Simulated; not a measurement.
Results of a calculation; reference values are marked as such.
Fr+, configuration [Rn] (the NIST ground configuration). Level of theory: Dirac Kohn-Sham, BLYP, spin-unpolarised, spherical densities, point nucleus; speed of light set to 205.554 atomic units (1.5 times the physical value, a model run) (a radial shooting solver on a logarithmic mesh with Libxc functionals).

Normalised radial functions P(r) = r R(r) (large component), r in bohr:

```
   r/bohr * 5d3/2 (the largest magnitude, 1.08, reaches the edge; | marks zero)
 0.002589                             *
 0.003508                             *
 0.004717                             *
 0.006393                             *
 0.008595                             *
  0.01165                             *
  0.01566                             |*
  0.02123                             |*
  0.02877                             | *
  0.03867                             |   *
  0.05241                             |      *
  0.07047                             |        *
  0.09551                             |          *
   0.1294                             |      *
    0.174                            *|
   0.2358                 *           |
   0.3171              *              |
   0.4297                        *    |
   0.5824                             |             *
    0.783                             |                          *
    1.061                             |                          *
    1.427                             |                *
    1.934                             |      *
      2.6                             | *
    3.523                             *
    4.775                             *
     6.42                             *
```

5d3/2: eigenvalue -67.399 eV, 2 radial nodes at r = 0.169, 0.468 bohr, <r> = 1.02 bohr, 90 % of the charge inside 1.50 bohr.

Timing: the calculation behind this took 0.18 s of wall time on one thread of Arm Neoverse V2. The host was shared, so the time is rough.
